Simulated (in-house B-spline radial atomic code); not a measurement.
Successive ionisation energies of americium; each step leads to the configuration of the next row (after the last: [Xe] 4f14 5d3/2(4) 5d5/2(5)). Dirac energy differences include first-order Breit, QED and recoil terms. NIST's values go from ground level to ground level; the uncertainty of those that are theory runs from under 0.1 % in few-electron ions to several per cent in heavy many-electron ones. Computed with a B-spline radial code for spherical atoms: Dirac-Hartree-Fock, jj configuration that fills j = l - 1/2 first, finite nuclei.

A number in brackets counts the electrons of a j subshell.

```
  ion                                  configuration  ionisation energy (eV)  tabulated value (eV)    tabulated kind  computed minus tabulated (eV)  highest orbital  largest mean radius (bohr)
   Am                     [Rn] 5f5/2(6) 5f7/2(1) 7s2                     5.0               5.97381          measured                           -1.0            7s1/2                      4.4129
  Am+                     [Rn] 5f5/2(6) 5f7/2(1) 7s1                    10.8                  11.7    semi-empirical                           -0.9            7s1/2                      3.9597
 Am2+                         [Rn] 5f5/2(6) 5f7/2(1)                    17.6                  21.7    semi-empirical                           -4.1            5f7/2                      1.8153
 Am3+                                  [Rn] 5f5/2(6)                    35.1                  36.8    semi-empirical                           -1.7            5f5/2                      1.7565
 Am4+                                  [Rn] 5f5/2(5)                    51.0                    50  tabulated theory                            1.0            5f5/2                      1.6981
 Am5+                                  [Rn] 5f5/2(4)                    68.1                  67.9  tabulated theory                            0.2            5f5/2                      1.6452
 Am6+                                  [Rn] 5f5/2(3)                    93.1                    95  tabulated theory                           -1.9            5f5/2                      1.5973
 Am7+  [Xe] 4f14 5d10 5f5/2(3) 6s2 6p1/2(2) 6p3/2(3)                   107.1                   110  tabulated theory                           -2.9            5f5/2                      1.5685
 Am8+  [Xe] 4f14 5d10 5f5/2(3) 6s2 6p1/2(2) 6p3/2(2)                   121.4                   125  tabulated theory                           -3.6            5f5/2                      1.5424
 Am9+  [Xe] 4f14 5d10 5f5/2(3) 6s2 6p1/2(2) 6p3/2(1)                   136.1                   141  tabulated theory                           -4.9            5f5/2                      1.5179
Am10+           [Xe] 4f14 5d10 5f5/2(3) 6s2 6p1/2(2)                       ?                     ?  tabulated theory                              ?                ?                           ?
Am11+           [Xe] 4f14 5d10 5f5/2(2) 6s2 6p1/2(2)                   173.0                   184  tabulated theory                          -11.0            5f5/2                        1.33
Am12+           [Xe] 4f14 5d10 5f5/2(1) 6s2 6p1/2(2)                   194.9                   206  tabulated theory                          -11.1            5f5/2                      1.3057
Am13+                    [Xe] 4f14 5d10 6s2 6p1/2(2)                       ?                     ?  tabulated theory                              ?                ?                           ?
Am14+                    [Xe] 4f14 5d10 6s2 6p1/2(1)                   242.7                   242  tabulated theory                            0.7            6p1/2                      1.2658
Am15+                             [Xe] 4f14 5d10 6s2                   284.1                   284  tabulated theory                            0.1            6s1/2                      1.1889
Am16+                             [Xe] 4f14 5d10 6s1                       ?                     ?  tabulated theory                              ?                ?                           ?
Am17+                                 [Xe] 4f14 5d10                   424.3                   424  tabulated theory                            0.3            5d5/2                      0.7833
```

(1) Fill in the row of Am10+.

(2) Fill in the row of Am13+.

(3) Fill in the row of Am16+.

(4) Where is the largest jump?

(5) How far is this level of theory from the measured and semi-empirical values?

## Answers

(1) ionisation energy (eV): 151.8; tabulated value (eV): 163; computed minus tabulated (eV): -11.2; highest orbital: 5f5/2; largest mean radius (bohr): 1.3556.

(2) ionisation energy (eV): 224.1; tabulated value (eV): 225; computed minus tabulated (eV): -0.9; highest orbital: 6p1/2; largest mean radius (bohr): 1.2826.

(3) ionisation energy (eV): 304.2; tabulated value (eV): 305; computed minus tabulated (eV): -0.8; highest orbital: 6s1/2; largest mean radius (bohr): 1.1756.

(4) From Am to Am+, by a factor of 2.16 (4.9849 to 10.777 eV); the highest orbital goes from 7s1/2 to 7s1/2.

(5) Over those 4 rows the differences run from -4.14 to -0.923 eV (mean absolute value 1.9 eV). The calculation leaves out correlation and, in open shells, the multiplet splittings that an average leaves out.

Run times: 19 timed runs behind this took 1.1 to 2.5 s of wall time each (median 1.5 s), on one thread (processor not recorded).
